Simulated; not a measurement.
Geometry optimisation, DFT PBE-D3(BJ), scalar-relativistic, plane waves, PAW.

The input (input.yaml):

```yaml
accuracy: low
crystal:
  lattice:
    - [6.32, 0.0, 0.0]
    - [0.0, 6.32, 0.0]
    - [0.0, 0.0, 17.74]
  atoms:
    - { symbol: W, position: [0.25, 0.25, 0.0563698] }
    - { symbol: W, position: [0.75, 0.25, 0.0563698] }
    - { symbol: W, position: [0.25, 0.75, 0.0563698] }
    - { symbol: W, position: [0.75, 0.75, 0.0563698] }
    - { symbol: W, position: [0.0, 0.0, 0.145434] }
    - { symbol: W, position: [0.5, 0.0, 0.145434] }
    - { symbol: W, position: [0.0, 0.5, 0.145434] }
    - { symbol: W, position: [0.5, 0.5, 0.145434] }
    - { symbol: W, position: [0.25, 0.25, 0.2344983] }
    - { symbol: W, position: [0.75, 0.25, 0.2344983] }
    - { symbol: W, position: [0.25, 0.75, 0.2344983] }
    - { symbol: W, position: [0.75, 0.75, 0.2344983] }
    - { symbol: W, position: [0.0, 0.0, 0.3235626] }
    - { symbol: W, position: [0.5, 0.0, 0.3235626] }
    - { symbol: W, position: [0.0, 0.5, 0.3235626] }
    - { symbol: W, position: [0.5, 0.5, 0.3235626] }
    - { symbol: Cl, position: [0.754725, 0.7477385, 0.4988726] }
    - { symbol: H, position: [0.9445983, 0.7478521, 0.524239] }
basis:
  ecutwfc: 420.0
kpoints:
  mp_grid: { grid: [2, 2, 1] }
hamiltonian:
  xc: pbe
  dispersion: d3bj
  pseudopotentials: { kind: paw, paw: { folder: soft_1 } }
scf:
  occupations: { method: fermi_dirac, width: 0.15 }
  lower_state_search: "off"
relax:
  f_tol: 0.08
  max_steps: 25
  adjacent_minimum: "off"
  constraints: [{ sites: [0, 1, 2, 3] }]
```

Launched with:

```bash
$ dft run input.yaml --threads 2 --pin off --max-ram 5120MiB --backend cpu --events-out ev --progress --plain --runs-dir out
```

Where does it end, and by what steps?

The run ended unconverged. Limits of this set-up: coarse k mesh, thin slab, slab without dipole correction, low accuracy level. After 24 steps the energy has fallen by 2.478 eV; H18 moved furthest, 3.20 Å. Joined: W13–Cl17 (3.82 → 2.62 Å), W15–Cl17 (3.81 → 2.62 Å).

```
step  energy less start (eV)  largest force component (eV/Å)  accepted
   0                  0.0000                           1.841       yes
   1                 -0.9927                           1.839       yes
   2                 -1.3586                           0.392       yes
   3                 -1.4365                           0.410       yes
   4                 -1.4678                           0.704       yes
   5                 -1.5150                           0.580       yes
   6                 -1.5616                           0.374       yes
   7                 -1.5989                           0.237       yes
   8                 -1.6376                           0.201       yes
   9                 -1.6719                           0.223       yes
  10                 -1.7037                           0.173       yes
  11                 -1.7266                           0.290       yes
  12                 -1.7449                           0.387       yes
  13                 -1.7714                           0.211       yes
  14                 -1.7883                           0.228       yes
  15                 -1.8057                           0.118       yes
  16                 -1.8215                           0.197       yes
  17                 -1.8419                           0.185       yes
  18                 -1.8667                           0.173       yes
  19                 -1.8991                           0.154       yes
  20                 -1.9424                           0.206       yes
  21                 -2.0021                           0.310       yes
  22                 -2.0855                           0.542       yes
  23                 -2.2201                           0.916       yes
  24                 -2.4785                           1.525       yes
```

```xyz
18
Lattice="6.3200 0.0000 0.0000 0.0000 6.3200 0.0000 0.0000 0.0000 17.7400" Properties=species:S:1:pos:R:3
W 1.580 1.580 1.000
W 4.740 1.580 1.000
W 1.580 4.740 1.000
W 4.740 4.740 1.000
W -0.013 0.007 2.409
W 3.149 0.006 2.413
W -0.012 3.153 2.409
W 3.149 3.155 2.413
W 1.555 1.581 4.114
W 4.723 1.580 4.118
W 1.585 4.740 4.088
W 4.709 4.740 4.104
W -0.026 -0.054 5.507
W 3.123 0.023 5.556
W -0.026 3.215 5.506
W 3.123 3.139 5.557
Cl 6.668 4.743 7.602
H 8.147 4.725 6.952
```

The run took 3.7 min on 2 threads of Arm Neoverse V2 (shared host), peak memory 1.4 GiB.
